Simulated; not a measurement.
Species: Pa90+. Configuration: 1s1.

All-electron calculation, scalar-relativistic Kohn-Sham, PBEsol, spin-polarised, spherical densities, finite nucleus; open shells are filled with parallel spins first (spin-orbit coupling, left out, can overturn this in heavy ions); Fermi nuclear charge, rms radius 5.6995 fm. Program: a radial shooting solver on a logarithmic mesh with Libxc functionals.

Energy parts (eV):
| part | energy |
|---|---|
| total | -128720.61 |
| kinetic | 171285.96 |
| electron-nucleus | -300048.25 |
| Hartree | 950.16 |
| exchange-correlation | -908.48 |

Orbitals (lengths in bohr, moments of r in powers of bohr; r(max) is where P^2 peaks):
\begin{tabular}{lrrrr}
orbital & occ. & eigenvalue (eV) & r(max) & <r^2> \\ \hline
1s up & 1 & -128029.2 & 0.008233 & 0.0002644 \\
\end{tabular}

The highest occupied level is 1s up at -128029 eV. For comparison, the ionisation energy in NIST's Atomic Spectra Database is 128507 eV (theoretical). In exact Kohn-Sham theory the highest level is minus the ionisation energy, but local and semilocal functionals leave it too shallow, through self-interaction and a potential that decays too fast; potentials with the right tail come closer. The density falls to 0.001 e/bohr^3 at r = 0.10 bohr.

Time and hardware: the run behind this took 0.02 s (wall time) on one thread (processor not recorded).
